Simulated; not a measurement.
Input (PBE/def2-TZVPD):

Input:
```yaml
crystal:
  periodic: [false, false, false]
  atoms:
    - {symbol: Hf, position_ang: [-0.00000000, -0.00000000, -0.44364931]}
    - {symbol: Cl, position_ang: [0.00000000, 0.00000000, 1.87898533]}
basis:
  gaussian:
    orbitals: def2-TZVPD
hamiltonian:
  xc: {name: PBE}
total_charge: 1
magnetization: {spin_polarized: true, initial_magnetization: 2}
```

Output:

```
Functional definition: PBE
integrals: 0.02 GiB planned
647 factors; their error is unknown
mean field: 0.25 GiB planned
mean field evaluation 1: about -13807.2296 eV, gradient 4.0e1 eV
mean field evaluation 2: about -13605.9976 eV, gradient 1.3e2 eV
mean field evaluation 4: about -13813.2179 eV, gradient 2.5e1 eV
mean field evaluation 8: about -13816.9190 eV, gradient 1.4e-1 eV
mean field evaluation 16: about -13816.9087 eV, gradient 1.4e-4 eV
mean field evaluation 32: about -13815.3652 eV, gradient 4.9e0 eV
mean field evaluation 64: about -13816.2162 eV, gradient 6.1e-1 eV
mean field -13816.90874588 eV, -507.7620309741 hartree, gradient 1.6e-5 eV, S^2 2.005602; 8 other end points of the search recorded, 0 dependent functions left out
reference -13816.90879262 eV, -507.7620326917 hartree; 15, 13 occupied and 74, 76 virtual orbitals, 647 factors
Total energy: -13816.90879262 eV, -507.7620326917 hartree
```

This state (charge 1, triplet) is run at the relaxed geometry of the species with charge 0 and multiplicity 2.
